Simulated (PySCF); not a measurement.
## `BrC1=C[C@H]2C=C[C@@H]1C=C2`, C8H7Br

Geometry:
```
atom   x (Å)   y (Å)   z (Å)
 Br1   2.227  -0.798   1.467
  C2   0.603  -0.501   0.587
  C3  -0.564  -1.065   0.894
  C4  -1.682  -0.591  -0.036
  C5  -1.211  -0.906  -1.460
  C6  -0.037  -0.353  -1.755
  C7   0.543   0.465  -0.597
  C8  -0.528   1.494  -0.223
  C9  -1.701   0.938   0.069
 H10  -0.736  -1.779   1.700
 H11  -2.648  -1.050   0.208
 H12  -1.808  -1.526  -2.131
 H13   0.492  -0.442  -2.704
 H14   1.518   0.910  -0.822
 H15  -0.306   2.562  -0.214
 H16  -2.605   1.476   0.357
```

The calculation used quadratic response CAM-B3LYP/aug-cc-pVDZ first hyperpolarisability, Taylor convention, gas phase in PySCF. Geometry: PBE0-D3(BJ)/def2-SVP.

The calculation is non-relativistic, which matters for the atoms heavier than Zn.

(1) What is the first hyperpolarisability, and how does it disperse?

(2) Which lowest excitations, dipole and polarisabilities go with it?

Answers

(1) In au, Taylor convention; the vector part is βᵢ = ⅓ Σⱼ (βᵢⱼⱼ + βⱼᵢⱼ + βⱼⱼᵢ); β∥ is 3/5 of the vector part along the dipole, the dipole points from − to +:
```csv
process,λ (nm),β vector norm,β∥,β HRS,depolarisation ratio
"static β(0;0,0)",∞,43.3,5.8,19.7,3.85
"second harmonic β(−2ω;ω,ω)",1907,44.9,5.2,20.9,3.64
"Pockels β(−ω;ω,0)",1907,43.9,5.7,–,–
"second harmonic β(−2ω;ω,ω)",1064,48.9,3.3,24.5,3.17
"Pockels β(−ω;ω,0)",1064,45.0,5.2,–,–
```

(2) S1 4.78 eV (f = 0.000); S2 4.91 eV (f = 0.010); S3 5.34 eV (f = 0.000); dipole 1.79 D; isotropic α 103.3 au static, 103.6 au at 1907 nm, 104.2 au at 1064 nm, 104.5 au at 953.5 nm, 107.3 au at 532 nm.

Timing: the PySCF run behind this (16 atoms in its input) took 49 s of wall time on one thread of AMD EPYC 9R45, with a peak memory of 1.3 GiB. The host was shared, so the time is rough.
